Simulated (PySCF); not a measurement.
ClGe, charge +1, singlet, at a GFN2-xTB geometry (a state made from the parent by changing its charge); DF-TPSS/pcseg-2 in PySCF.

PySCF was given this input:
```python
from pyscf import gto, scf, dft

mol = gto.Mole()
mol.atom = '''
    Cl   -0.00000000   -0.00000000   -1.31702698
    Ge    0.00000000    0.00000000    0.69967058
'''
mol.basis = 'pcseg-2'
mol.charge = 1
mol.verbose = 5
mol.build()

mf = dft.RKS(mol)
mf.xc = 'tpss'
mf = mf.density_fit(auxbasis='def2-universal-jkfit')
mf.kernel()
```

Question: Predict the main parts of the log of this PySCF run.

Answer: 
```
PySCF version 2.14.0

[INPUT] verbose = 5
[INPUT] max_memory = 4000
[INPUT] num. atoms = 2
[INPUT] num. electrons = 48
[INPUT] charge = 1
[INPUT] spin (= nelec alpha-beta = 2S) = 0
[INPUT] symmetry False subgroup None
[INPUT] Mole.unit = angstrom
[INPUT] Symbol           X                Y                Z      unit          X                Y                Z       unit  Magmom
[...]
[INPUT] ---------------- BASIS SET ----------------
[INPUT] l, kappa, [nprim/nctr], expnt,             c_1 c_2 ...
[INPUT] Ge
[...]
                                288379            0.000422068    0    0    0    0    0
                                65642.1           0.00221441    0    0    0    0    0
                                18593.7           0.00927777    0    0    0    0    0
                                6065.34           0.0329741    0    0    0    0    0
                                2189.13           0.100485    0    0    0    0    0
                                854.481           0.251168    0    0    0    0    0
                                348.782           0.477622    0    0    0    0    0
                                148.576            0.5    0    0    0    0    0
                                65.3223           0.184433    0    0    0    0    0
                                517.931              0 -0.0222239    0    0    0    0
                                158.832              0 -0.107627    0    0    0    0
                                25.6016              0  0.5    0    0    0    0
                                10.9544              0 0.486731    0    0    0    0
                                17.6323              0    0 -0.162908    0    0    0
                                2.95358              0    0  0.5    0    0    0
                                1.26565              0    0    0    1    0    0
                                0.296512             0    0    0    0    1    0
                                0.104203             0    0    0    0    0    1
[...]
                                1824.9            0.00446003    0    0    0    0
                                590.19            0.0244031    0    0    0    0
                                225.385           0.0941157    0    0    0    0
                                94.6204           0.26587    0    0    0    0
                                41.993            0.491995    0    0    0    0
                                19.4086            0.5    0    0    0    0
[...]
  1.20639732e-01  1.20639732e-01  2.07155894e-01  2.68651602e-01
  2.68652344e-01  3.42870846e-01  3.56408915e-01  3.56408915e-01
  6.95784283e-01  6.95785435e-01  7.06044456e-01  7.06044456e-01
  7.16411370e-01  7.59348689e-01  7.59348689e-01  7.89252083e-01
  8.19171007e-01  8.19171007e-01  8.20418293e-01  8.20419012e-01
  8.94510490e-01  1.01815960e+00  1.01815960e+00  1.35258755e+00
  1.82771776e+00  1.82771776e+00  1.87182056e+00  1.87182975e+00
  1.92027713e+00  1.92027713e+00  1.97185682e+00  2.08886935e+00
  2.08886935e+00  2.32992070e+00  3.21890455e+00  3.21893238e+00
  3.41510845e+00  3.41510845e+00  3.64146982e+00  4.84981036e+00
  3.18450730e+01]
nelec by numeric integration = 47.99999962654786
E1 = -3801.2539755673624  E2 = 1121.5240851112703  Ecoul = 1228.5583367687536  Exc = -107.03425165748337
cycle= 9 E= -2536.98543117263  delta_E= -4.06e-10  |g|= 8.85e-06  |ddm|= 6.23e-05
[...]
  mo_energy =
[-3.97943468e+02 -1.01244752e+02 -4.95498595e+01 -4.40837693e+01
 -4.40837693e+01 -4.40806712e+01 -9.51020563e+00 -7.28399445e+00
 -7.28130204e+00 -7.28130204e+00 -6.34895766e+00 -4.53930103e+00
 -4.53930103e+00 -4.53045567e+00 -1.41517030e+00 -1.41517029e+00
 -1.41075572e+00 -1.40914006e+00 -1.40914006e+00 -1.03781791e+00
 -7.25900433e-01 -5.69474677e-01 -5.69474677e-01 -5.53008643e-01
 -3.76328360e-01 -3.76328360e-01 -2.35462744e-01 -7.26773743e-02
 -7.06721032e-02 -7.06721032e-02 -4.15759967e-02 -4.15757050e-02
 -1.59652926e-02 -1.59652926e-02 -1.15774609e-02  4.92732918e-02
  1.20641137e-01  1.20641137e-01  2.07155260e-01  2.68653848e-01
  2.68654590e-01  3.42872175e-01  3.56410298e-01  3.56410298e-01
  6.95782581e-01  6.95783733e-01  7.06043750e-01  7.06043750e-01
  7.16411610e-01  7.59345980e-01  7.59345980e-01  7.89250911e-01
  8.19169331e-01  8.19169331e-01  8.20416415e-01  8.20417134e-01
  8.94509148e-01  1.01815825e+00  1.01815825e+00  1.35258656e+00
  1.82772047e+00  1.82772047e+00  1.87182332e+00  1.87183251e+00
  1.92027968e+00  1.92027968e+00  1.97185956e+00  2.08887185e+00
  2.08887185e+00  2.32992365e+00  3.21890685e+00  3.21893467e+00
  3.41511090e+00  3.41511090e+00  3.64147144e+00  4.84980784e+00
  3.18450753e+01]
nelec by numeric integration = 47.99999962654631
E1 = -3801.25401921349  E2 = 1121.5241287574684  Ecoul = 1228.5583767005226  Exc = -107.0342479430542
Extra cycle  E= -2536.98543117256  delta_E= 7e-11  |g|= 1.67e-05  |ddm|= 3.17e-05
converged SCF energy = -2536.98543117256
```
